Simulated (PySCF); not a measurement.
# Predicted spectroscopic data

Method: geometry from GFN2-xTB, shielding tensors at PBE0/pcSseg-1 (GIAO), in PySCF 2.14.0 with density-fitted response routines (one conformer, one averaged value for each set of equivalent atoms, no solvent model, non-relativistic Hamiltonian).

Referencing at the same level of theory: ¹H (σref 31.72), ¹³C (σref 186.93) against TMS. Splittings of carbon signals by F and P are missing where no couplings were computed. Where no couplings were computed, multiplicities follow the n + 1 count of equivalent neighbours, and m marks all less simple cases (inequivalent or close neighbours, rings, F or P nearby). Shifts are as computed. Against solution values, carbons near 30 ppm lie about +3 ppm off and those near 130 ppm about +5 ppm; carbons on Cl a further +6 ppm. Of 1211 compounds with measured shifts, 218 miss one by over three times the rms of a fit or turn the order of signals round; such compounds aren't used in these exercises. Carbons bonded to Cl come out too deshielded.

**1.** `CC(C)(C)[C@H]([SiH3])/C(F)=C/F`, C₇H₁₄F₂Si. ¹H NMR (400 MHz, computed): δ 6.42 (m, 1H), 4.07 (d, 3H), 1.31 (m, 1H), 1.13 (s, 9H). ¹³C{¹H} NMR (computed): δ 160.9, 142.5, 39.0, 33.8, 32.1.

**2.** `p1cc(F)cc2c1cccc2`, C₉H₆FP. ¹H NMR (400 MHz, computed): δ 9.34 (m, 1H), 8.75 (m, 1H), 8.27 (m, 1H), 8.07 (m, 1H), 7.87 (m, 1H), 7.84 (m, 1H). ¹³C{¹H} NMR (computed): δ 170.5, 157.6, 156.0, 141.7, 140.6, 136.7, 135.0, 128.9, 122.6.

**3.** `InChI=1S/C6H7ClOSi/c1-4(8)5-2-3-6(7)9-5/h2-3H,9H2,1H3`. ¹H NMR (400 MHz, computed): δ 7.32 (d, 1H), 6.95 (d, 1H), 4.65 (s, 2H), 2.35 (s, 3H). ¹³C{¹H} NMR (computed): δ 200.3, 168.4, 158.5, 149.3, 148.2, 26.8.

**4.** `CC(C)(C)/C(F)=C(/[SiH3])CF`, C₇H₁₄F₂Si. ¹H NMR (400 MHz, computed): δ 5.59 (m, 2H), 4.24 (s, 3H), 1.23 (s, 9H). ¹³C{¹H} NMR (computed): δ 179.9 (C), 113.8 (C), 82.6 (CH2), 38.9 (C), 29.6 (CH3).

Time and hardware: 4 timed runs behind this (PBE0/pcSseg-1 NMR shielding; inputs of 16 to 24 atoms) took 49 to 65 s of wall time each, on one thread of various Arm Neoverse and Intel Xeon processors. The hosts were shared, so the times are rough.
